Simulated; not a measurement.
```yaml
crystal:
  periodic: [false, false, false]
  atoms:
    - {symbol: O, position_ang: [0.021826, -2.278226, -0.379475]}
    - {symbol: C, position_ang: [0.057153, -1.123086, -0.163951]}
    - {symbol: O, position_ang: [1.163454, -0.302528, 0.121792]}
    - {symbol: Si, position_ang: [-0.224186, 0.640103, 0.105390]}
    - {symbol: F, position_ang: [-0.354381, 1.676254, -1.076355]}
    - {symbol: H, position_ang: [-0.621765, 1.323584, 1.346400]}
basis:
  gaussian: {orbitals: def2-TZVPP, fitting: {mean_field: def2-universal-jkfit}, final_grid: {core_spheres: 5, valence_spheres: 4, degree: 11}}
total_charge: 1
magnetization: {spin_polarized: true, initial_magnetization: 1}
hamiltonian: {xc: {name: PBE-QIDH}}
output: {forces: true}
```

```sh
$ dft run in.yaml --threads 2 --pin off --events-out ev --progress --plain --max-ram 4352MiB
```

Shortened log:

```
Functional definition: PBE-QIDH
452 factors; integrals over basis functions are off by at most 1.6e0 eV
mean field evaluation 1: about -15702.6190 eV, gradient 5.1e1 eV
mean field evaluation 2: about -15702.6180 eV, gradient 5.1e1 eV
mean field evaluation 4: about -15711.4059 eV, gradient 5.6e0 eV
mean field evaluation 8: about -15711.7177 eV, gradient 8.2e-1 eV
mean field evaluation 16: about -15711.7578 eV, gradient 9.1e-3 eV
mean field evaluation 32: about -15711.7578 eV, gradient 5.1e-6 eV
mean field -15711.75780677 eV, -577.3964495869 hartree, gradient 5.1e-6 eV, S^2 0.783667; 2 other end points of the search recorded, 0 dependent functions left out
9 core orbitals not correlated: weight in the atoms' cores, before any rotation towards them, 1.000 or more for the frozen orbitals, at most 0.000 for the correlated occupied ones
reference -15711.75781167 eV, -577.3964497670 hartree; 14, 13 occupied and 157, 158 virtual orbitals, 452 factors
second order -28.76403453 eV of doubles, -0.00000000 eV of singles
Total energy: -15721.34582318 eV, -577.7488026909 hartree
Atom 0 at     0.021826    -2.278226    -0.379475 Å, force    -0.799832     2.472628     0.339202 eV/Å
Atom 1 at     0.057153    -1.123086    -0.163951 Å, force     2.773411    -4.663958    -0.518075 eV/Å
Atom 2 at     1.163454    -0.302528     0.121792 Å, force    -2.113295    -0.364928    -0.379214 eV/Å
Atom 3 at    -0.224186     0.640103     0.105390 Å, force     0.383479     4.867391    -0.288424 eV/Å
Atom 4 at    -0.354381     1.676254    -1.076355 Å, force    -0.010276    -1.655522     0.948500 eV/Å
Atom 5 at    -0.621765     1.323584     1.346400 Å, force    -0.233487    -0.655612    -0.101988 eV/Å
Dipole moment:    -0.297835     0.050954     0.460019 e Å
```

Hardware: 2 threads of an Arm Neoverse V1 on a shared host. Wall time 11 s, peak host memory 0.42 GiB.
